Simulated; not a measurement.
Consider the formal exchange of groups at the In–Cl bond: `C[O][In]([CH3])[Cl]` + `CCC` → `C[O][In]([CH3])[CH](C)C` + HCl.

Gas-phase electronic energies from the program, PBE0-D4/def2-TZVP geometries. CCSD(T)/CBS is the MP2 limit (def2-TZVPP, def2-QZVPP) plus CCSD(T) − MP2 in def2-TZVPP, frozen cores. This one scheme is used for every species. DFT in def2-TZVPP. Elements past krypton have def2 core potentials. For In outer-core shells are correlated without core-valence functions, which leaves a few kJ/mol of doubt a bond. One conformer a species, not always the lowest.

CCSD(T)/CBS gives +1.65 eV.

(1) Another level gave +1.76 eV. Which?
A. PBE-D4/def2-TZVPP
B. CCSD/def2-TZVPP
C. HF/def2-TZVPP
D. ωB97X-V/def2-TZVPP

Largest T1 diagnostic among the species: 0.014.

Answers

(1) D. ωB97X-V 1.76, PBE-D4 1.63, CCSD/def2-TZVPP 1.68, HF/def2-TZVPP 2.15 eV.

The D4 term adds −0.10 eV with B3LYP and −0.06 eV with PBE0; it sums over pairs of atoms, weighted by their polarisabilities, and B3LYP, whose exchange is more repulsive, gets the larger term. From PBE to PBE0 (25 % exact exchange), in def2-TZVPP and without D4, ΔE moves by +0.08 eV.

B3LYP here is the variant with VWN-RPA as its local correlation; programs differ in this.

CCSD(T)/CBS has its own doubt, a few kJ/mol and more with outer-core shells, so smaller differences from it don't rank the levels.

Wall times of runs on species here (2 to 11 atoms): CCSD(T)/def2-QZVPP single point, 0.95 s; PBE0-D4/def2-TZVP vibrational analysis (2 runs), 1.5 s to 1.7 min each. They ran on 2 threads (processor not recorded). The program was a development build.
